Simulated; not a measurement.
All-electron atom: neutral hafnium in [Xe] 4f14 5d2 6s1.75 6p0.25 (fractional occupations, a model configuration). Calculated with a radial shooting solver on a logarithmic mesh with Libxc functionals: scalar-relativistic Kohn-Sham, RPBE, spin-polarised, spherical densities, point nucleus; open shells are filled with parallel spins first (spin-orbit coupling, left out, can overturn this in heavy ions).

Unscreened Slater integrals over Kohn-Sham orbitals (cm^-1). They are taken over the spin-up orbitals.

| integral | value |
|---|---|
| F0(6p,6p) | 39906 |
| F2(6p,6p) | 20754 |
| F0(6p,5d) | 49303 |
| F2(6p,5d) | 16924 |
| G1(6p,5d) | 12665 |
| G3(6p,5d) | 8649.8 |
| F0(6p,6s) | 46451 |
| G1(6p,6s) | 25978 |
| F0(6p,4f) | 53800 |
| F2(6p,4f) | 4320.5 |
| G2(6p,4f) | 1051.9 |
| G4(6p,4f) | 935.71 |
| F0(5d,5d) | 82331 |
| F2(5d,5d) | 40082 |
| F4(5d,5d) | 25593 |
| F0(5d,6s) | 66005 |
| G2(5d,6s) | 22606 |
| F0(5d,4f) | 111190 |
| F2(5d,4f) | 22457 |
| F4(5d,4f) | 10268 |
| G1(5d,4f) | 9767.2 |
| G3(5d,4f) | 7773.8 |
| G5(5d,4f) | 5879.5 |
| F0(6s,6s) | 58621 |
| F0(6s,4f) | 77066 |
| G3(6s,4f) | 2233.1 |
| F0(4f,4f) | 301430 |
| F2(4f,4f) | 142570 |
| F4(4f,4f) | 89331 |
| F6(4f,4f) | 64235 |

Derived for the open shells (J is the average intra-shell exchange parameter used in DFT+U). 5d: Racah B = F2/49 - 5 F4/441 = 527.8 cm^-1, C = 35 F4/441 = 2031 cm^-1, C/B = 3.85, F4/F2 = 0.639, J = (F2 + F4)/14 = 4691 cm^-1. 6p: J = F2/5 = 4151 cm^-1.

Timing: the calculation behind this took 0.38 s of wall time on one thread (processor not recorded).
